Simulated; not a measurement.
Q: Ionisation of the nobelium ion No2+, [Rn] 5f14, to [Rn] 5f13 as the strength of local exchange is varied. Calculated with a radial shooting solver on a logarithmic mesh with Libxc functionals: Dirac Kohn-Sham, Slater X-alpha exchange (alpha = 2/3 is LDA exchange), no correlation, spin-unpolarised, spherical densities, point nucleus.

| alpha | E(No2+) (hartree) | exchange (hartree) | IE (eV) | -e of the level emptied (eV) | <r> of it (bohr) |
|---|---|---|---|---|---|
| 0.624 | -36746.8754 | -518.6102 | 24.804 | 17.378 (5f7/2) | 1.088 |
| 0.631 | -36752.6937 | -524.5174 | 24.975 | 17.531 (5f7/2) | 1.086 |
| 0.667 | -36782.6317 | -554.9283 | 25.866 | 18.329 (5f7/2) | 1.078 |
| 0.964 | -37030.6192 | -807.8004 | 33.825 | 25.598 (5f7/2) | 1.020 |
| x | -36953.6114 | -729.0923 | 31.246 | 23.222 (5f7/2) | 1.036 |

Which alpha was used in the last row?

A: alpha = 0.872. NIST Atomic Spectra Database: 25.8 +/- 0.4 eV (semi-empirical). The Delta-SCF value meets it near alpha = 0.66. Spin polarisation and multiplet splitting are left out, so open shells lie too high by an amount that depends on their filling.

Beside tabulated values, note that spin-unpolarised runs miss the spin-polarisation part of the exchange energy of open shells.

Timing: 10 timed runs behind this needed 0.29 to 0.41 s of wall time each (median 0.33 s), on one thread (processor not recorded).
